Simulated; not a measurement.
Rn4.75+, 81.25 electrons, occupied as [Xe] 4f14 5d10 6p(up 1.5, down 1.5) 6s(up 0.25, down 0) (fractional occupations, a model configuration).

Calculated with a radial shooting solver on a logarithmic mesh with Libxc functionals: scalar-relativistic Kohn-Sham, PBE, spin-polarised, spherical densities, finite nucleus; Fermi nuclear charge, rms radius 5.6915 fm.

Energy parts (eV):
part                       energy
total                  -640587.67
kinetic                 734026.07
electron-nucleus      -1602137.86
Hartree                 238886.33
exchange-correlation    -11362.21

Orbitals (lengths in bohr, moments of r in powers of bohr; <r^-3> diverges for s and p1/2; r(max) is where P^2 peaks):
orbital,occ.,eigenvalue (eV),<r^-3>,r(max),<r>,<r^2>
1s up,1,-98609.47,-,0.009128,0.01504,0.0003153
1s down,1,-98609.46,-,0.009128,0.01504,0.0003153
2s up,1,-18005.13,-,0.05343,0.06326,0.004753
2s down,1,-18005.12,-,0.05343,0.06326,0.004753
2p up,3,-15283.10,35850,0.04490,0.05800,0.004119
2p down,3,-15283.10,35850,0.04490,0.05800,0.004119
3s up,1,-4458.988,-,0.1508,0.1632,0.03048
3s down,1,-4458.980,-,0.1508,0.1632,0.03048
3p up,3,-3688.850,8469,0.1519,0.1660,0.03196
3p down,3,-3688.842,8469,0.1519,0.1660,0.03196
3d up,5,-2949.178,995.1,0.1239,0.1506,0.02651
3d down,5,-2949.170,995.1,0.1239,0.1506,0.02651
4s up,1,-1106.260,-,0.3375,0.3567,0.1435
4s down,1,-1106.247,-,0.3375,0.3567,0.1435
4p up,3,-853.9557,2141,0.3577,0.3816,0.1653
4p down,3,-853.9418,2141,0.3577,0.3816,0.1653
4d up,5,-576.2148,225.5,0.3621,0.3987,0.1831
4d down,5,-576.1988,225.5,0.3621,0.3986,0.1831
4f up,7,-273.5194,48.02,0.3207,0.4069,0.1960
4f down,7,-273.5023,48.03,0.3207,0.4069,0.1960
5s up,1,-257.7397,-,0.7196,0.7681,0.6597
5s down,1,-257.7085,-,0.7196,0.7681,0.6595
5p up,3,-183.9120,448.2,0.8001,0.8679,0.8459
5p down,3,-183.8698,448.4,0.8001,0.8677,0.8454
5d up,5,-101.6879,35.54,0.9312,1.057,1.272
5d down,5,-101.5940,35.61,0.9309,1.056,1.270
6s up,0.25,-72.3115,-,1.583,1.707,3.240
6s down,0,-72.0554,-,1.582,1.708,3.243
6p up,1.5,-54.2013,79.61,1.863,2.018,4.529
6p down,1.5,-53.9699,79.27,1.865,2.021,4.543

The highest occupied level is 6p down at -53.970 eV. The configuration is held as typed, so some empty levels lie below it. The density falls to 0.001 e/bohr^3 at r = 3.53 bohr. The spin density at the nucleus is 174.1 e/bohr^3 (1s 0.5, 2s 0.2, 3s 0.1, 4s 0.0, 5s -0.1, 6s 173.5). The electron density at the nucleus is 4.093e+06 e/bohr^3 (large components only). Summed over all electrons, <r^2> = 39.93 bohr^2, which gives a Langevin (diamagnetic) susceptibility term of -31.6 x 10^-6 cm^3/mol. Spin moment in Bohr magnetons: 0.25.

The calculation behind this took 0.28 s of wall time on one thread of Arm Neoverse V2. The host was shared with other jobs.
